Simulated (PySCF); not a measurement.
## A survey of ¹⁹F NMR shifts

[PySCF 2.14: NMR shieldings at PBE0/pcSseg-1/GIAO; geometry: GFN2-xTB; averaged over atoms made equivalent by symmetry, fast rotation or ring inversion; no solvent model; one conformer; non-relativistic]

Shieldings were converted by a linear fit to measured shifts: ¹⁹F (scatter 6.0 ppm rms, 7.0 ppm with the 5 outliers that the fit left out vs CFCl3, solution or neat liquid, with a term for F on sp3 carbon). Occasional misses reach two or three times the rms, and more in compound classes unlike the fitted ones.

Problem. Give the ¹⁹F shifts of `C=C(F)[C@@H](F)[C@@H](C)C=O`, `C[C@@H]1C=C[C@H]1OC(F)F`.

Solution. 
| compound | environment | δ (ppm) |
| --- | --- | --- |
| [CH2:1]=[C:2]([F:3])[C@@H:4]([F:5])[C@@H:6]([CH3:7])[CH:8]=[O:9] | F3: vinylic fluorine | -110.0 |
| [CH2:1]=[C:2]([F:3])[C@@H:4]([F:5])[C@@H:6]([CH3:7])[CH:8]=[O:9] | F5: fluorine on an sp3 carbon | -206.7 |
| [CH3:1][C@@H:2]1[CH:3]=[CH:4][C@H:5]1[O:6][CH:7]([F:8])[F:9] | F9: fluorine of a CF2 group | -75.9 |
| [CH3:1][C@@H:2]1[CH:3]=[CH:4][C@H:5]1[O:6][CH:7]([F:8])[F:9] | F8: fluorine of a CF2 group | -84.9 |

Problem. Match the shifts 55.7, 28.7, -61.2, -115.6, -127.2, -228.4 ppm to `CO[C@@]1(C)C[C@]1([SiH3])C(=O)F`, `C=C(C)[SiH2][C@@H](F)C(=O)OC`, `C/C(=C\C(F)F)CC=O`, `C=Cc1cpcc(C(F)(F)F)p1`, `CC/C([SiH3])=C(/OC)C(=O)F`, `FC(F)[C@]12CO[C@H](C1)C2`.

Solution. 55.7: CO[C@@]1(C)C[C@]1([SiH3])C(=O)F (fluorine bonded to C); 28.7: CC/C([SiH3])=C(/OC)C(=O)F (fluorine bonded to C); -61.2: C=Cc1cpcc(C(F)(F)F)p1 (fluorine of a CF3 group); -115.6: C/C(=C\C(F)F)CC=O (fluorine of a CF2 group); -127.2: FC(F)[C@]12CO[C@H](C1)C2 (fluorine of a CF2 group); -228.4: C=C(C)[SiH2][C@@H](F)C(=O)OC (fluorine on an sp3 carbon).

Time and hardware: 8 timed runs behind this (PBE0/pcSseg-1 NMR shielding; inputs of 17 to 21 atoms) took 29 s to 3.1 min of wall time each (median 59 s), on one thread of various AMD EPYC and Arm Neoverse processors (where recorded). Some hosts were shared with other jobs, which can slow a run.
